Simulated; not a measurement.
The numbers below are computed, except where a source is named.
Species: Pu+. Configuration: [Xe] 4f14 5d10 5f6 6s1 6p6 7s1 7p1 (not the ground configuration). Level of theory: Dirac Kohn-Sham, LDA (Slater exchange, Perdew-Wang correlation), spin-unpolarised, spherical densities, finite nucleus; open shells fill j = l - 1/2 first; Fermi nuclear charge, rms radius 5.8948 fm (a radial shooting solver on a logarithmic mesh with Libxc functionals).

Radial electron density D(r) = 4 pi r^2 rho(r):

| r (bohr) | D(r) (e/bohr) |
|---|---|
| 0.001206 | 32.55 |
| 0.001661 | 47.76 |
| 0.002306 | 68.31 |
| 0.003201 | 93.16 |
| 0.004444 | 119.1 |
| 0.00612 | 139.4 |
| 0.008495 | 147.6 |
| 0.01179 | 140.4 |
| 0.01624 | 129.7 |
| 0.02254 | 137.4 |
| 0.0313 | 168.1 |
| 0.0431 | 182.2 |
| 0.05983 | 157.0 |
| 0.08305 | 154.0 |
| 0.1153 | 178.4 |
| 0.1588 | 137.0 |
| 0.2204 | 114.4 |
| 0.306 | 126.5 |
| 0.4214 | 71.18 |
| 0.5849 | 43.14 |
| 0.812 | 33.67 |
| 1.118 | 17.94 |
| 1.552 | 9.777 |
| 2.155 | 3.999 |
| 2.991 | 1.337 |
| 4.119 | 0.6334 |
| 5.719 | 0.1902 |
| 7.939 | 0.02003 |
| 10.93 | 0.0005889 |

D(r) has 4 maxima, at r = 0.00850, 0.0408, 0.114, 0.282 bohr, and minima at 0.0176, 0.0719, 0.202 bohr, inside which lie 2.09, 10.87, 30.20 electrons.

Time and hardware: the calculation behind this took 0.28 s of wall time on one thread (processor not recorded).
